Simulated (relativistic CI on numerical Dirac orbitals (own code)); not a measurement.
**Radial parameters of Md⁵⁶⁺**

These numbers are calculated, not measured: Dirac-Coulomb-Breit CI, orbitals from a KLI potential per configuration, model QED, unscaled Slater integrals (own radial code, finite nucleus).

Slater integrals F^k, G^k are unscaled and averaged over j, outside the closed core [Ar] 3d10; ζ comes from projecting the Hamiltonian with its Breit term on Σ l·s of the shell.

- 4s2.4p6.4d9: ζ(4d) = 286650 cm⁻¹; <r>(4d) = 0.2766, <r^2>(4d) = 0.08765 (bohr units).
- 4s2.4p6.4d8.4f: F^2(4d,4d) = 359470, F^4(4d,4d) = 244710, ζ(4d) = 286390, F^2(4d,4f) = 363860, F^4(4d,4f) = 235600, G^1(4d,4f) = 353810, G^3(4d,4f) = 249620, G^5(4d,4f) = 185140, ζ(4f) = 62129 cm⁻¹; <r>(4d) = 0.2767, <r^2>(4d) = 0.08776, <r>(4f) = 0.254, <r^2>(4f) = 0.07287 (bohr units).
- 4s2.4p5.4d10: ζ(4p) = 2.5414e+06 cm⁻¹; <r>(4p) = 0.2741, <r^2>(4p) = 0.08555 (bohr units).

Q: Give the Racah parameters of the d shell in 4s2.4p6.4d8.4f.

A: B = F²/49 − 5F⁴/441 = 4562 cm⁻¹ and C = 35F⁴/441 = 19421 cm⁻¹.

Averages of the first 10 configurations, taken without configuration mixing, which lowers the lowest level and can move excited configurations by several eV; other configurations of the list can lie among them:

```json
{"Configuration": "4s2.4p6.4d9", "Parity": "even", "States": "10", "Average energy above the lowest level (eV)": "37.6"}
{"Configuration": "4s2.4p6.4d8.4f", "Parity": "odd", "States": "630", "Average energy above the lowest level (eV)": "423.6"}
{"Configuration": "4s2.4p5.4d10", "Parity": "odd", "States": "6", "Average energy above the lowest level (eV)": "554.1"}
{"Configuration": "4s2.4p5.4d9.4f", "Parity": "even", "States": "840", "Average energy above the lowest level (eV)": "936.4"}
{"Configuration": "4s.4p6.4d10", "Parity": "even", "States": "2", "Average energy above the lowest level (eV)": "1068.5"}
{"Configuration": "4s.4p6.4d9.4f", "Parity": "odd", "States": "280", "Average energy above the lowest level (eV)": "1451.0"}
{"Configuration": "4s2.4p6.4d8.5s", "Parity": "even", "States": "90", "Average energy above the lowest level (eV)": "1073.0"}
{"Configuration": "4s2.4p6.4d7.4f.5s", "Parity": "odd", "States": "3360", "Average energy above the lowest level (eV)": "1458.1"}
{"Configuration": "4s2.4p6.4d8.5p", "Parity": "odd", "States": "270", "Average energy above the lowest level (eV)": "1296.0"}
{"Configuration": "4s2.4p6.4d8.5d", "Parity": "even", "States": "450", "Average energy above the lowest level (eV)": "1522.0"}
```

Run time: the calculation behind this took 0.87 s of wall time on one thread of Intel Xeon Platinum 8375C (Ice Lake). The host was shared, so the time is rough.
